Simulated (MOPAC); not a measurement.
Job for MOPAC: AM1 on FGaH4O (SMILES O.[F][GaH2]), a point of a bond scan (R = 2.179 Å).

```
AM1 1SCF PRECISE CHARGE=0 THREADS=1
FGaH4O

Ga     0.35456496 1    -0.41925866 1    -0.04569609 1
H      0.62777610 1    -1.19264869 1     1.27827245 1
H      1.26663665 1    -0.18702205 1    -1.29555498 1
F     -1.76777038 1    -0.25600359 1    -0.51011264 1
O      0.03842161 1     1.62799176 1     0.61154418 1
H     -0.90847460 1     1.59971507 1     0.38587673 1
H      0.44160570 1     2.30195500 1     0.05002015 1
```

Program output:

```
*******************************************************************************
 **                                                                           **
 **                              MOPAC v23.2.5                                **
 **                                                                           **
 *******************************************************************************
 ** MOPAC's Digital Object Identifier: https://doi.org/10.5281/zenodo.6511958 **
 **                                                                           **
 ** Please cite the open-source release paper for use of this MOPAC version:  **
 ** J. E. Moussa and J. J. P. Stewart (2026)                                  **
 ** MOPAC: An open-source semiempirical molecular orbital program             **
 ** J. Open Source Softw., 11(119), 8025, https://doi.org/10.21105/joss.08025 **
 *******************************************************************************

                              AM1 CALCULATION RESULTS

 *******************************************************************************
 *  AM1        - The AM1 Hamiltonian to be used
 *
 *
 *
 *                 CHARGE ON SYSTEM = 0
 *
 *
 *
 *  PRECISE    - TIGHTER CRITERIA TO BE USED
 *  1SCF       - DO 1 SCF AND THEN STOP
 *  THREADS=1  - MULTI-THREADING NOT USED
 *  T=         - A TIME OF 172800.0 SECONDS REQUESTED
 *  DUMP=N     - RESTART FILE WRITTEN EVERY 7200.0 SECONDS REQUESTED
 *******************************************************************************
AM1 1SCF PRECISE CHARGE=0 THREADS=1
 FGaH4O

   ATOM   CHEMICAL          X               Y               Z
  NUMBER   SYMBOL      (ANGSTROMS)     (ANGSTROMS)     (ANGSTROMS)

     1      Ga          0.35456496  *  -0.41925866  *  -0.04569609  *
     2       H          0.62777610  *  -1.19264869  *   1.27827245  *
     3       H          1.26663665  *  -0.18702205  *  -1.29555498  *
     4       F         -1.76777038  *  -0.25600359  *  -0.51011264  *
     5       O          0.03842161  *   1.62799176  *   0.61154418  *
     6       H         -0.90847460  *   1.59971507  *   0.38587673  *
     7       H          0.44160570  *   2.30195500  *   0.05002015  *



          CARTESIAN COORDINATES

    NO.       ATOM           X           Y           Z

     1        Ga          0.3546     -0.4193     -0.0457
     2         H          0.6278     -1.1926      1.2783
     3         H          1.2666     -0.1870     -1.2956
     4         F         -1.7678     -0.2560     -0.5101
     5         O          0.0384      1.6280      0.6115
     6         H         -0.9085      1.5997      0.3859
     7         H          0.4416      2.3020      0.0500

  H: (AM1): M.J.S. DEWAR ET AL, J. AM. CHEM. SOC. 107 3902-3909 (1985)
  O: (AM1): M.J.S. DEWAR ET AL, J. AM. CHEM. SOC. 107 3902-3909 (1985)
  F: (AM1): M.J.S. DEWAR AND E. G. ZOEBISCH, THEOCHEM, 180, 1 (1988).
 Ga: (AM1): J. J. P. STEWART, J. MOL. MOD., 10, 155-164 (2004)

           Empirical Formula: H4 O Ga F  =     7 atoms



      MOLECULAR POINT GROUP   :   C1


      RHF CALCULATION, NO. OF DOUBLY OCCUPIED LEVELS = 10


 -------------------------------------------------------------------------------
 AM1 1SCF PRECISE CHARGE=0 THREADS=1
 FGaH4O



     1SCF WAS SPECIFIED, SO BFGS WAS NOT USED
     SCF FIELD WAS ACHIEVED


                              AM1 CALCULATION
                                                       MOPAC v23.2.5 Linux




          FINAL HEAT OF FORMATION =        -58.93156 KCAL/MOL =    -246.56965 KJ/MOL


          COSMO AREA              =         98.81 SQUARE ANGSTROMS
          COSMO VOLUME            =         80.54 CUBIC ANGSTROMS

          IONIZATION POTENTIAL    =         10.611466 EV
          HOMO LUMO ENERGIES (EV) =        -10.611 -1.450
          NO. OF FILLED LEVELS    =         10
          MOLECULAR WEIGHT        =        108.7644         POINT GROUP:  C1

          MOLECULAR DIMENSIONS (Angstroms)

            Atom       Atom       Distance
            H     7    H     2     3.70884
            H     3    F     4     3.13041
            O     5    H     3     2.06804


          SCF CALCULATIONS        =          1





   ATOM   CHEMICAL          X               Y               Z
  NUMBER   SYMBOL      (ANGSTROMS)     (ANGSTROMS)     (ANGSTROMS)

     1      Ga          0.35456496  *  -0.41925866  *  -0.04569609  *
     2       H          0.62777610  *  -1.19264869  *   1.27827245  *
     3       H          1.26663665  *  -0.18702205  *  -1.29555498  *
     4       F         -1.76777038  *  -0.25600359  *  -0.51011264  *
     5       O          0.03842161  *   1.62799176  *   0.61154418  *
     6       H         -0.90847460  *   1.59971507  *   0.38587673  *
     7       H          0.44160570  *   2.30195500  *   0.05002015  *

                             CARTESIAN COORDINATES

   1   Ga        0.354564960    -0.419258660    -0.045696090
   2    H        0.627776100    -1.192648690     1.278272450
   3    H        1.266636650    -0.187022050    -1.295554980
   4    F       -1.767770380    -0.256003590    -0.510112640
   5    O        0.038421610     1.627991760     0.611544180
   6    H       -0.908474600     1.599715070     0.385876730
   7    H        0.441605700     2.301955000     0.050020150


           Empirical Formula: H4 O Ga F  =     7 atoms



      MOLECULAR POINT GROUP   :   C1


                  EIGENVALUES
 -42.74765 -38.87269 -20.39416 -17.29506 -15.36256 -13.99425 -12.25977 -11.53730
 -11.30133 -10.61147  -1.45038  -0.10021   0.43116   0.57571   2.84100   4.59985


              NET ATOMIC CHARGES AND DIPOLE CONTRIBUTIONS

  ATOM NO.   TYPE          CHARGE      No. of ELECS.   s-Pop       p-Pop
    1         Ga           0.431600        2.5684     0.33110     2.23730
    2          H          -0.053634        1.0536     1.05363
    3          H          -0.091066        1.0911     1.09107
    4          F          -0.481169        7.4812     1.95314     5.52803
    5          O          -0.336621        6.3366     1.80782     4.52880
    6          H           0.281205        0.7188     0.71879
    7          H           0.249685        0.7503     0.75032
 DIPOLE           X         Y         Z       TOTAL
 POINT-CHG.     3.345     2.401     0.914     4.218
 HYBRID        -0.280     0.418    -0.542     0.740
 SUM            3.066     2.819     0.372     4.181


          ATOMIC ORBITAL ELECTRON POPULATIONS

     Atom    s        px        py        pz
    1 Ga   0.33110   0.69413   0.52079   1.02237
    2  H   1.05363
    3  H   1.09107
    4  F   1.95314   1.67463   1.89099   1.96242
    5  O   1.80782   1.31101   1.56470   1.65309
    6  H   0.71879
    7  H   0.75032

 **********************
 *                    *
 * JOB ENDED NORMALLY *
 *                    *
 **********************




 == MOPAC DONE ==
```

The run finished.

Cost: very roughly 0.03 core-seconds.
